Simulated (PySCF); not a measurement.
**Yb(CN)2 at several levels of theory**

Computed with PySCF 2.14.0 (density fitting, no spin-orbit coupling) at the geometry relaxed with PBE0:

```xyz
5
Yb(CN)2 (singlet in the valence; each metal's 4f electrons, 14 of them, lie in its core potential, out of spins and levels)
Yb    0.0000    0.0000    0.7450
C     2.4763    0.0000    0.7082
N     3.6436    0.0000    0.7293
C    -2.4763    0.0000    0.7082
N    -3.6436    0.0000    0.7293
```

```tsv
level	basis	state	HOMO (eV)	gap (eV)	charge on Yb1 (e)	population of f-type functions on Yb1 (polarisation alone where 4f lies in the core)	dipole about the centre of mass (D)	largest force component (eV/Å)
PBE0	Yb lcecp-0-SVP with ECP60, C def2-SVP, N def2-SVP	singlet	–	–	1.00	0.01	0.22	0.01
BLYP	the same	singlet	–	–	0.80	0.01	0.21	1.51
PBE0	Yb lcecp-0-TZVP with ECP60, C def2-TZVP, N def2-TZVP	singlet	–	–	1.14	0.01	0.20	0.92
```

In the lcecp rows the 4f levels are missing from HOMO and gap, and the state counts the valence alone.

Charges are Mulliken's, which hang on the basis. The relaxation used the grid (50, 194), these runs (75, 302) or, all-electron (x2c bases, spin-free X2C Hamiltonian), (99, 590).

What does PBE with Yb lcecp-0-SVP with ECP60, C def2-SVP, N def2-SVP give here?

state singlet, charge on Yb1 (e) 0.85, population of f-type functions on Yb1 (polarisation alone where 4f lies in the core) 0.01, dipole about the centre of mass (D) 0.21, largest force component (eV/Å) 1.51. Time: 5 s on 2 threads of Intel(R) Xeon(R) Platinum 8375C CPU @ 2.90GHz (Ice Lake), on a shared host, from an already converged density.

An lcecp potential fixes the number of 4f electrons, so in runs with it no electron can move into or out of that shell.
